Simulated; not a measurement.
Reactions of CH$_{6}$ClNSi (`C[SiH](N)Cl`).

Gas-phase electronic energies from the program, PBE0-D4/def2-TZVP geometries. CCSD(T)/CBS is the MP2 limit (def2-TZVPP, def2-QZVPP) plus CCSD(T) − MP2 in def2-TZVPP, frozen cores. This one scheme is used for every species. DFT in def2-TZVPP. For Ge outer-core shells are correlated without core-valence functions, which leaves a few kJ/mol of doubt a bond. Scalar relativity is left out up to krypton. One conformer a species, not always the lowest.

| reaction | ωB97X-V (kJ/mol) | ωB97M-V (kJ/mol) |
| --- | --- | --- |
| `C[SiH](N)Cl` + `N[SiH2]CCF` → `N[SiH2][SiH](N)Cl` + `CCCF` | 49 | 58 |
| `C[SiH](N)Cl` + `N[SiH2]N` → `N[SiH2]N[SiH](N)Cl` + CH₄ | -79 | -81 |
| `C[SiH](N)Cl` + `C#[C][GeH3]` → `C[SiH](Cl)[GeH3]` + `C#CN` | 118 | 123 |
| `C[SiH](N)Cl` + silanol → `N[SiH](Cl)O[SiH3]` + CH₄ | -125 | -125 |
| `C[SiH](N)Cl` + `S=COCS` → `C[SiH](Cl)OC=S` + `NCS` | -24 | -24 |
| `C[SiH](N)Cl` + H₂S → `N[SiH](S)Cl` + CH₄ | -61 | -60 |
| `C[SiH](N)Cl` + HCl → `C[SiH](Cl)Cl` + NH₃ | -39 | -39 |
| `C[SiH](N)Cl` + `N#CN` → `C[SiH](N)NC#N` + HCl | 40 | 41 |

Q: Give the CCSD(T)/CBS values in the same order. (An estimate is asked.)

A: The calculation gave: 52, -81, 131, -127, -27, -62, -39, 37 kJ/mol.

Largest T1 diagnostic: 0.016, for `S=COCS`.

Wall times of runs on species here: PBE0-D4/def2-TZVP vibrational analysis (17 runs), 1.5 s to 2.7 min each. They ran on 2 to 4 threads of various AMD EPYC, Arm Neoverse and Intel Xeon processors (where recorded), plus one NVIDIA H100 GPU for 2 of the runs. Some shared hosts and GPUs; development build.
